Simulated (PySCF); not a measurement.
# A single-point calculation

[Pb(mal)]3+ (singlet). PySCF 2.14.0, RKS PBE0, Pb def2-SVP with ECP60, O def2-SVP, C def2-SVP, H def2-SVP; non-relativistic Hamiltonian with scalar-relativistic core potentials where named; density fitting; no spin-orbit coupling. The geometry is an unrelaxed template.

```python
mol = gto.M(atom='''
Pb     0.00000     0.00000     0.00000
O      1.40000     0.00000     1.67100
O     -1.40000     0.00000     1.67100
C      1.24000     0.00000     2.93100
C     -1.24000     0.00000     2.93100
C      0.00000     0.00000     3.59100
H      2.17000     0.00000     3.53100
H     -2.17000     0.00000     3.53100
H      0.00000     0.00000     4.67100''',
    basis={'Pb': 'def2-SVP', 'O': 'def2-SVP', 'C': 'def2-SVP', 'H': 'def2-SVP'},
    ecp={'Pb': 'def2-SVP'},
    charge=3, spin=0)
mf = dft.RKS(mol, xc='PBE0')
mf.grids.atom_grid = (50, 194)
mf = mf.density_fit()  # fitting sets: Pb def2-universal-JKFIT, O def2-universal-JKFIT, C def2-universal-JKFIT, H def2-universal-JKFIT
mf.conv_tol = 1e-08; mf.max_cycle = 55
mf.kernel(dm0)  # dm0: free metal ions and neutral atoms
```

Run from Python with OMP_NUM_THREADS=2; the lines above give its settings. Where DIIS fails, smearing, a level shift and second-order steps follow.
It took 3 s on 2 threads of Arm Neoverse V1, with other jobs on the host, peak memory 0.59 GiB.

Question: Where do the frontier levels lie, over both spins?

Answer: HOMO -25.60 eV, LUMO -23.95 eV. The gap is small, and the closed shell wasn't tested for a lower spin-broken solution.

Question: What does the SCF print?

Answer: 
```
init E= -454.078811145088
cycle= 1 E= -456.505789063825  delta_E= -2.43  |g|= 2.02  |ddm|= 3.25
cycle= 2 E= -449.789408206706  delta_E= 6.72  |g|= 5.29  |ddm|= 8.01
cycle= 3 E= -457.38196627085  delta_E= -7.59  |g|= 0.393  |ddm|=  7.2
cycle= 4 E= -457.393389092054  delta_E= -0.0114  |g|= 0.365  |ddm|= 0.721
...
cycle= 9 E= -457.428454708647  delta_E= -2.24e-08  |g|= 0.000143  |ddm|= 0.000392
cycle= 10 E= -457.428454712961  delta_E= -4.31e-09  |g|= 4.96e-05  |ddm|= 0.000137
Extra cycle  E= -457.428454709876  delta_E= 3.09e-09  |g|= 0.000128  |ddm|= 0.000135
converged SCF energy = -457.428454709876
```

Question: What are the Mulliken charges and spins?

Answer: 
```csv
atom,charge (e),spin (e)
Pb1,1.612,0.000
O2,-0.187,0.000
O3,-0.187,0.000
C4,0.336,0.000
C5,0.336,0.000
C6,0.284,0.000
H7,0.266,0.000
H8,0.266,0.000
H9,0.274,0.000
```
